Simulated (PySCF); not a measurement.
19F chemical shifts

[PySCF 2.14: geometry: GFN2-xTB; σ from GIAO-PBE0/pcSseg-1; non-relativistic Hamiltonian; single conformer; isolated molecule; equivalent nuclei averaged]

Shieldings were converted by a linear fit to measured shifts: 19F: δ = 146.13 − 0.903σ +14.6 on sp3 carbon (rms 6.0 ppm, 223 shifts, 7.0 ppm with the 5 outliers that the fit left out vs CFCl3, solution or neat liquid). A few per cent of atoms miss by over 2 rms, more outside the fitted compound classes.

(1) Give the 19F shifts of `C#C[C@H]1CC(=C\F)/C1=C/F`, `F/C=P\c1ccccc1F`, `C#C[C@@H]1C(=C)/C(=C\F)[C@H]1F`.

(2) Order these by 19F shift, lowest first.
A. C=C[Si@@H]1NC[C@@H](CF)N1
B. CC1=CCS(=O)(=O)C1(F)F
C. C[C@]1(/C=C\F)CN[SiH2]N1

## Answers

(1) 
```json
{"compound": "[CH:1]#[C:2][C@H:3]1[CH2:4][C:5](=[CH:6]\\[F:7])/[C:8]1=[CH:9]/[F:10]", "environment": "F10: vinylic fluorine", "δ (ppm)": "-127.2"}
{"compound": "[CH:1]#[C:2][C@H:3]1[CH2:4][C:5](=[CH:6]\\[F:7])/[C:8]1=[CH:9]/[F:10]", "environment": "F7: vinylic fluorine", "δ (ppm)": "-129.5"}
{"compound": "[F:1]/[CH:2]=[P:3]\\[c:4]1[cH:5][cH:6][cH:7][cH:8][c:9]1[F:10]", "environment": "F1: fluorine bonded to C", "δ (ppm)": "-43.3"}
{"compound": "[F:1]/[CH:2]=[P:3]\\[c:4]1[cH:5][cH:6][cH:7][cH:8][c:9]1[F:10]", "environment": "F10: aryl fluorine", "δ (ppm)": "-103.2"}
{"compound": "[CH:1]#[C:2][C@@H:3]1[C:4](=[CH2:5])/[C:6](=[CH:7]\\[F:8])[C@H:9]1[F:10]", "environment": "F8: vinylic fluorine", "δ (ppm)": "-111.8"}
{"compound": "[CH:1]#[C:2][C@@H:3]1[C:4](=[CH2:5])/[C:6](=[CH:7]\\[F:8])[C@H:9]1[F:10]", "environment": "F10: fluorine on an sp3 carbon", "δ (ppm)": "-167.2"}
```

(2) A (-221.5 ppm, fluorine on an sp3 carbon), C (-121.1 ppm, vinylic fluorine), B (-108.0 ppm, fluorine of a CF2 group).

Timing: 6 timed runs behind this (PBE0/pcSseg-1 NMR shielding; inputs of 15 to 20 atoms) took 36 to 78 s of wall time each (median 66 s), on one thread of Arm Neoverse N1 or Arm Neoverse V1. The hosts were shared with other jobs.
